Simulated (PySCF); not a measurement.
Isomers of C7H15B.

All values: wB97X-D/def2-SVPD (PySCF) at PBE0-D3(BJ)/def2-SVP geometries, gas phase, one conformer each. Core orbitals are frozen in the response; Δα² is half the sum of the squared differences of the principal polarisabilities.

**Question.** Rank by dipole moment, highest first.
A. `[CH3:1][CH2:2][B:3]1[CH2:4][CH2:5][CH2:6][CH2:7][CH2:8]1` with C1–C2–B3–C4 -157°, C2–B3–C4–C5 -159°, B3–C4–C5–C6 -41°, C4–C5–C6–C7 60°, C5–C6–C7–C8 -59°
B. `[CH3:1][CH2:2][C@@H:3]1[CH2:4][BH:5][CH2:6][C@H:7]1[CH3:8]` with C1–C2–C3–C4 -62°, C2–C3–C4–B5 -155°, C3–C4–B5–C6 11°, C4–B5–C6–C7 12°, B5–C6–C7–C8 -156°
C. `[CH2:1]=[C:2]([CH3:3])[CH2:4][CH2:5][B:6]([CH3:7])[CH3:8]` with C1–C2–C4–C5 120°, C2–C4–C5–B6 76°, C4–C5–B6–C7 -147°
D. `[BH2:1][CH2:2]/[C:3]([CH3:4])=[C:5](\[CH3:6])[CH2:7][CH3:8]` with H–B1–C2–C3 -84° and 112°, B1–C2–C3–C4 103°, C3–C5–C7–C8 -99°
E. `[CH3:1][B:2]([CH3:3])[CH2:4][CH:5]=[C:6]([CH3:7])[CH3:8]` with C1–B2–C4–C5 -179°, B2–C4–C5–C6 98°
F. `[BH2:1][CH:2]1[CH2:3][CH2:4][CH2:5][CH2:6][CH2:7][CH2:8]1` with H–B1–C2–C3 20° and -167°, B1–C2–C3–C4 -134°, C2–C3–C4–C5 -70°, C3–C4–C5–C6 52°, C4–C5–C6–C7 -69°

**Answer.** D (2.36 D), F (0.84 D), C (0.58 D), B (0.41 D), E (0.21 D), A (0.06 D).

**Question.** Rank by polarisability anisotropy Δα, lowest first.
A. `[CH3:1][C:2]([CH3:3])([CH3:4])[BH:5][CH:6]1[CH2:7][CH2:8]1` with C2–B5–C6–C7 141°
B. `[BH2:1][C:2]([CH3:3])([CH3:4])[CH2:5][CH2:6][CH:7]=[CH2:8]` with H–B1–C2–C3 86° and -87°, B1–C2–C5–C6 66°, C2–C5–C6–C7 -175°, C5–C6–C7–C8 -119°
C. `[CH3:1][B:2]([CH3:3])[CH2:4][CH:5]=[C:6]([CH3:7])[CH3:8]` with C1–B2–C4–C5 -179°, B2–C4–C5–C6 98°
D. `[CH3:1][C@@H:2]1[BH:3][CH2:4][CH2:5][CH2:6][C@@H:7]1[CH3:8]` with C1–C2–B3–C4 -99°, C2–B3–C4–C5 -24°, B3–C4–C5–C6 38°, C4–C5–C6–C7 -58°
E. `[BH2:1][CH:2]1[CH2:3][CH2:4][CH2:5][CH2:6][CH2:7][CH2:8]1` with H–B1–C2–C3 20° and -167°, B1–C2–C3–C4 -134°, C2–C3–C4–C5 -70°, C3–C4–C5–C6 52°, C4–C5–C6–C7 -69°
F. `[CH3:1][CH2:2][CH2:3][BH:4][CH:5]1[CH2:6][CH2:7][CH2:8]1` with C1–C2–C3–B4 -69°, C2–C3–B4–C5 160°, C3–B4–C5–C6 131°, B4–C5–C6–C7 -146°, C5–C6–C7–C8 17°, C6–C7–C8–C5 -17°, B4–C5–C8–C7 144°

**Answer.** D (2.66 Å³), E (3.20 Å³), A (3.46 Å³), F (4.06 Å³), B (4.57 Å³), C (5.30 Å³).

**Question.** Rank by HOMO–LUMO gap, lowest first.
A. `[BH2:1][C:2]([CH3:3])([CH3:4])[CH2:5][CH2:6][CH:7]=[CH2:8]` with H–B1–C2–C3 86° and -87°, B1–C2–C5–C6 66°, C2–C5–C6–C7 -175°, C5–C6–C7–C8 -119°
B. `[CH3:1][CH2:2][CH2:3][BH:4][CH:5]1[CH2:6][CH2:7][CH2:8]1` with C1–C2–C3–B4 -69°, C2–C3–B4–C5 160°, C3–B4–C5–C6 131°, B4–C5–C6–C7 -146°, C5–C6–C7–C8 17°, C6–C7–C8–C5 -17°, B4–C5–C8–C7 144°
C. `[BH2:1][CH2:2]/[C:3]([CH3:4])=[C:5](\[CH3:6])[CH2:7][CH3:8]` with H–B1–C2–C3 -84° and 112°, B1–C2–C3–C4 103°, C3–C5–C7–C8 -99°
D. `[BH2:1][CH:2]1[CH2:3][CH2:4][CH2:5][CH2:6][CH2:7][CH2:8]1` with H–B1–C2–C3 20° and -167°, B1–C2–C3–C4 -134°, C2–C3–C4–C5 -70°, C3–C4–C5–C6 52°, C4–C5–C6–C7 -69°
E. `[CH2:1]=[C:2]([CH3:3])[CH2:4][CH2:5][B:6]([CH3:7])[CH3:8]` with C1–C2–C4–C5 120°, C2–C4–C5–B6 76°, C4–C5–B6–C7 -147°
F. `[CH3:1][CH2:2][C@@H:3]1[CH2:4][BH:5][CH2:6][C@H:7]1[CH3:8]` with C1–C2–C3–C4 -62°, C2–C3–C4–B5 -155°, C3–C4–B5–C6 11°, C4–B5–C6–C7 12°, B5–C6–C7–C8 -156°

**Answer.** A (9.91 eV), C (10.17 eV), E (10.49 eV), D (10.76 eV), B (10.90 eV), F (11.43 eV).

All values together:

| SMILES | μ (D) | HOMO (eV) | LUMO (eV) | α (Å³) | Δα (Å³) | ΔSCF removal energy (eV) |
| --- | --- | --- | --- | --- | --- | --- |
| C[C@@H]1BCCC[C@@H]1C | 0.39 | -9.58 | 1.17 | 13.95 | 2.66 | 9.67 |
| BC(C)(C)CCC=C | 0.67 | -9.25 | 0.66 | 15.06 | 4.57 | 9.51 |
| C[C@@H]1BCCC[C@H]1C | 0.47 | -9.59 | 1.15 | 14.06 | 3.14 | 9.68 |
| CC(C)(C)BC1CC1 | 0.72 | -9.57 | 1.17 | 14.54 | 3.46 | 9.62 |
| CCB1CCCCC1 | 0.06 | -9.49 | 1.64 | 14.02 | 3.54 | 9.60 |
| C=C(C)CCB(C)C | 0.58 | -8.87 | 1.62 | 14.90 | 4.64 | 9.04 |
| BC/C(C)=C(\C)CC | 2.36 | -8.71 | 1.46 | 14.84 | 3.26 | 8.72 |
| CC[C@@H]1CBCCC1 | 0.45 | -9.75 | 1.26 | 14.10 | 3.67 | 9.87 |
| CCCBC1CCC1 | 0.48 | -9.69 | 1.21 | 14.35 | 4.06 | 9.78 |
| CC[C@@H]1CBC[C@H]1C | 0.41 | -10.17 | 1.26 | 14.15 | 3.30 | 10.29 |
| BC1CCCCCC1 | 0.84 | -9.90 | 0.85 | 14.07 | 3.20 | 10.02 |
| CB(C)CC=C(C)C | 0.21 | -8.17 | 1.70 | 15.10 | 5.30 | 8.25 |

Conformers: `[CH3:1][C@@H:2]1[BH:3][CH2:4][CH2:5][CH2:6][C@@H:7]1[CH3:8]` with C1–C2–B3–C4 -99°, C2–B3–C4–C5 -24°, B3–C4–C5–C6 38°, C4–C5–C6–C7 -58°; `[BH2:1][C:2]([CH3:3])([CH3:4])[CH2:5][CH2:6][CH:7]=[CH2:8]` with H–B1–C2–C3 86° and -87°, B1–C2–C5–C6 66°, C2–C5–C6–C7 -175°, C5–C6–C7–C8 -119°; `[CH3:1][C@@H:2]1[BH:3][CH2:4][CH2:5][CH2:6][C@H:7]1[CH3:8]` with C1–C2–B3–C4 -155°, C2–B3–C4–C5 21°, B3–C4–C5–C6 -40°, C4–C5–C6–C7 61°; `[CH3:1][C:2]([CH3:3])([CH3:4])[BH:5][CH:6]1[CH2:7][CH2:8]1` with C2–B5–C6–C7 141°; `[CH3:1][CH2:2][B:3]1[CH2:4][CH2:5][CH2:6][CH2:7][CH2:8]1` with C1–C2–B3–C4 -157°, C2–B3–C4–C5 -159°, B3–C4–C5–C6 -41°, C4–C5–C6–C7 60°, C5–C6–C7–C8 -59°; `[CH2:1]=[C:2]([CH3:3])[CH2:4][CH2:5][B:6]([CH3:7])[CH3:8]` with C1–C2–C4–C5 120°, C2–C4–C5–B6 76°, C4–C5–B6–C7 -147°; `[BH2:1][CH2:2]/[C:3]([CH3:4])=[C:5](\[CH3:6])[CH2:7][CH3:8]` with H–B1–C2–C3 -84° and 112°, B1–C2–C3–C4 103°, C3–C5–C7–C8 -99°; `[CH3:1][CH2:2][C@@H:3]1[CH2:4][BH:5][CH2:6][CH2:7][CH2:8]1` with C1–C2–C3–C4 -169°, C2–C3–C4–B5 -165°, C3–C4–B5–C6 20°, C4–B5–C6–C7 -20°, B5–C6–C7–C8 38°; `[CH3:1][CH2:2][CH2:3][BH:4][CH:5]1[CH2:6][CH2:7][CH2:8]1` with C1–C2–C3–B4 -69°, C2–C3–B4–C5 160°, C3–B4–C5–C6 131°, B4–C5–C6–C7 -146°, C5–C6–C7–C8 17°, C6–C7–C8–C5 -17°, B4–C5–C8–C7 144°; `[CH3:1][CH2:2][C@@H:3]1[CH2:4][BH:5][CH2:6][C@H:7]1[CH3:8]` with C1–C2–C3–C4 -62°, C2–C3–C4–B5 -155°, C3–C4–B5–C6 11°, C4–B5–C6–C7 12°, B5–C6–C7–C8 -156°; `[BH2:1][CH:2]1[CH2:3][CH2:4][CH2:5][CH2:6][CH2:7][CH2:8]1` with H–B1–C2–C3 20° and -167°, B1–C2–C3–C4 -134°, C2–C3–C4–C5 -70°, C3–C4–C5–C6 52°, C4–C5–C6–C7 -69°; `[CH3:1][B:2]([CH3:3])[CH2:4][CH:5]=[C:6]([CH3:7])[CH3:8]` with C1–B2–C4–C5 -179°, B2–C4–C5–C6 98°.

**Question.** By how much does the ΔSCF value exceed −ε(HOMO) over the species that have both?

**Answer.** By 0.01 to 0.25 eV, 0.11 eV on average, over 12 species.

Timing: 12 timed runs behind this (TDDFT wB97X-D/def2-SVPD; inputs of 23 atoms) took 3.8 to 19 min of wall time each (median 12 min), on one thread of various Arm Neoverse and Intel Xeon processors. The hosts were shared, so the times are rough.
